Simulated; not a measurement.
Consider the ligand exchange at the Si–S bond: `C[SiH](S)O[SiH3]` + NH₃ → `C[SiH](N)O[SiH3]` + H₂S.

Program: an electronic-structure code. Geometries: PBE0-D4/def2-TZVP. ΔE: electronic, gas phase. CCSD(T)/CBS is the MP2 limit (def2-TZVPP, def2-QZVPP) plus CCSD(T) − MP2 in def2-TZVPP, frozen cores. This one scheme is used for every species. Each species was taken in one conformer, which may not be the lowest.

```json
{"species": "`C[SiH](S)O[SiH3]`", "MP2/CBS(def2) energy (Eh)": "-1094.00985"}
{"species": "NH₃", "MP2/CBS(def2) energy (Eh)": "-56.48866"}
{"species": "`C[SiH](N)O[SiH3]`", "MP2/CBS(def2) energy (Eh)": "-751.55477"}
{"species": "H₂S", "MP2/CBS(def2) energy (Eh)": "-398.94045"}
```

Question: Work out ΔE.

Answer: ΔE = (-751.55477) + (-398.94045) − (-1094.00985) − (-56.48866) = 0.00329 Eh = +2.1 kcal/mol. CCSD(T)/CBS gives +1.2 kcal/mol.

Largest T1 diagnostic among the species: 0.011.

In def2-TZVPP, CCSD(T) changes the Hartree–Fock value by +2.4 kcal/mol (the triples alone add +0.6 kcal/mol) and MP2 changes it by +3.2 kcal/mol. The D4 term adds +1.1 kcal/mol with B3LYP and +0.6 kcal/mol with PBE0; it sums over pairs of atoms, weighted by their polarisabilities, and B3LYP, whose exchange is more repulsive, gets the larger term.

B3LYP here is the variant with VWN-RPA as its local correlation; programs differ in this.

Wall-clock times of runs on species here: PBE0-D4/def2-TZVP relaxation (4 runs), 0.6 s to 6.5 min each. They ran on 2 to 4 threads of AMD EPYC 7R13 or Arm Neoverse V1 (where recorded), plus one NVIDIA H100 GPU for one of the runs. Some shared hosts and GPUs; development build.
